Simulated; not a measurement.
Values are calculated unless marked as measured or tabulated.
Cn, 112 electrons, occupied as [Rn] 5f14 6d10 7s2 (a chosen configuration; the ground configuration is not known). Level of theory: Dirac Kohn-Sham, revPBE, spin-unpolarised, spherical densities, point nucleus (a radial shooting solver on a logarithmic mesh with Libxc functionals).

Radial electron density D(r) = 4 pi r^2 rho(r):

```
   r/bohr * D(r) (the largest magnitude, 230, reaches the edge; | marks zero)
0.0005249 |         *
0.0007287 |             *
 0.001004 |                  *
 0.001382 |                        *
 0.001918 |                               *
 0.002642 |                                       *
 0.003638 |                                             *
 0.005051 |                                                *
 0.006956 |                                               *
 0.009656 |                                          *
   0.0133 |                                       *
  0.01831 |                                           *
  0.02542 |                                                   *
  0.03501 |                                                    *
   0.0486 |                                             *
  0.06692 |                                                *
  0.09216 |                                                      *
   0.1279 |                                         *
   0.1762 |                                       *
   0.2426 |                                       *
   0.3368 |                    *
   0.4638 |                 *
   0.6439 |             *
   0.8867 |       *
    1.221 |   *
    1.695 | *
    2.334 |*
    3.215 *
    4.463 *
    6.146 *
    8.532 *
```

D(r) has 5 maxima, at r = 0.00543, 0.0306, 0.0893, 0.210, 0.487 bohr, and minima at 0.0134, 0.0539, 0.154, 0.415 bohr, inside which lie 2.26, 10.53, 30.34, 63.65 electrons.

The run behind this took 0.31 s (wall time) on one thread (processor not recorded).
